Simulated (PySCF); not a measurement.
The aim was a calculation of H$_{3}$Si$_{2}$, charge +1, singlet, at a GFN2-xTB geometry (a state made from the parent by changing its charge) with PBE0/pcseg-1 (PySCF).

Here is a job for PySCF.
```python
from pyscf import gto, scf, dft

mol = gto.M(
    atom='''
Si    1.36772088   -0.02471399   -0.02393030
Si    1.36772088   -0.02471399   -0.02393030
Si   -1.05300966    0.01902733    0.01842396
H    -1.44822553    1.41063739   -0.23624940
H    -1.45380218   -0.43904159    1.35527507
H    -1.50392935   -0.89198248   -1.04193694
''',
    basis='pcseg-1',
    charge=1,
    spin=0,
    verbose=4,
)

mf = dft.RKS(mol)
mf.xc = 'pbe0'
mf.kernel()
mf.analyze()
```

Output, abridged:

```
PySCF version 2.14.0

[INPUT] verbose = 4
[INPUT] num. atoms = 6
[INPUT] num. electrons = 44
[INPUT] charge = 1
[INPUT] spin (= nelec alpha-beta = 2S) = 0
[INPUT] symmetry False subgroup None
[INPUT] Mole.unit = angstrom
[INPUT] Symbol           X                Y                Z      unit          X                Y                Z       unit  Magmom
[INPUT]  1 Si     1.367720880000  -0.024713990000  -0.023930300000 AA    2.584617878049  -0.046702672545  -0.045221713079 Bohr   0.0
[INPUT]  2 Si     1.367720880000  -0.024713990000  -0.023930300000 AA    2.584617878049  -0.046702672545  -0.045221713079 Bohr   0.0
[INPUT]  3 Si    -1.053009660000   0.019027330000   0.018423960000 AA   -1.989899863921   0.035956442582   0.034816238530 Bohr   0.0
[INPUT]  4 H     -1.448225530000   1.410637390000  -0.236249400000 AA   -2.736749618303   2.665718328171  -0.446446663093 Bohr   0.0
[INPUT]  5 H     -1.453802180000  -0.439041590000   1.355275070000 AA   -2.747287959496  -0.829668362394   2.561098705751 Bohr   0.0
[INPUT]  6 H     -1.503929350000  -0.891982480000  -1.041936940000 AA   -2.842014582195  -1.685602595110  -1.968975455667 Bohr   0.0

WARN: Atoms [0 1] have the same coordinates

WARN: Atoms [1 0] have the same coordinates

Traceback (most recent call last):
  File "input.py", line 3, in <module>
  File "site-packages/pyscf/gto/mole.py", line 119, in M
  File "site-packages/pyscf/gto/mole.py", line 2624, in build
  File "site-packages/pyscf/gto/mole.py", line 2854, in dump_input
  File "site-packages/pyscf/gto/mole.py", line 2440, in enuc
  File "site-packages/pyscf/gto/mole.py", line 1545, in classical_coulomb_energy
RuntimeError: Ill geometry
```

Problem. What went wrong, and how is it mended?

Solution. The line of atom 1 was pasted twice. The program stops before any SCF cycle: `RuntimeError: Ill geometry`. Mend: delete the second copy.
```diff
     atom='''
-Si    1.36772088   -0.02471399   -0.02393030
-Si    1.36772088   -0.02471399   -0.02393030
-Si   -1.05300966    0.01902733    0.01842396
-H    -1.44822553    1.41063739   -0.23624940
-H    -1.45380218   -0.43904159    1.35527507
-H    -1.50392935   -0.89198248   -1.04193694
+Si    1.367721   -0.024714   -0.023930
+Si   -1.053010    0.019027    0.018424
+H    -1.448226    1.410637   -0.236249
+H    -1.453802   -0.439042    1.355275
+H    -1.503929   -0.891982   -1.041937
 ''',
```
The mended run converges to -580.12220 Eh.
